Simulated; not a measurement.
A structure relaxed at PBE-D4/def2-SVP, charge 0, singlet:

```xyz
23

Sn   -0.001   -0.003    0.000
S     1.554   -1.707    1.305
C     1.997   -2.696   -0.163
C     0.182   -2.689    2.003
H     1.070   -2.910   -0.728
H     2.525   -3.615    0.156
H     2.652   -2.051   -0.778
H    -0.537   -2.904    1.190
H     0.586   -3.608    2.469
H    -0.307   -2.041    2.753
S    -1.548    1.707   -1.306
C    -0.178    2.694   -2.000
C    -2.000    2.695    0.161
H     0.538    2.912   -1.185
H    -0.584    3.611   -2.468
H     0.315    2.046   -2.749
H    -1.075    2.912    0.729
H    -2.529    3.613   -0.160
H    -2.655    2.048    0.774
F     0.886    1.627    0.742
F    -0.889   -1.633   -0.743
F    -1.280    0.000    1.524
F     1.279   -0.006   -1.523
```

(1) Give its formula, name or SMILES and point group.

(2) Summarise the bond lengths by kind (pairs closer than 1.2 times the sum of covalent radii, bridged metal pairs left out).

Results:

(1) trans-Sn(SMe2)2F4 (C₄H₁₂F₄S₂Sn). Point group C2h (tolerance 0.1 Å).

(2) 4 × C–S 1.83 Å; 4 × F–Sn 1.99 to 2.00 Å; 2 × S–Sn 2.65 Å; 12 × C–H 1.11 Å.

In the def2 sets Sn takes a core potential; there is no spin–orbit coupling.

The PBE-D4/def2-SVP relaxation behind this (23 atoms in its input) took 16 s (wall time) on 4 threads of Arm Neoverse V2. Launch command: `dft run in.yaml --threads 4 --pin off --events-out ev --progress --plain --max-ram 6963MiB`. The host was shared, so the time is rough. The program was a development build.
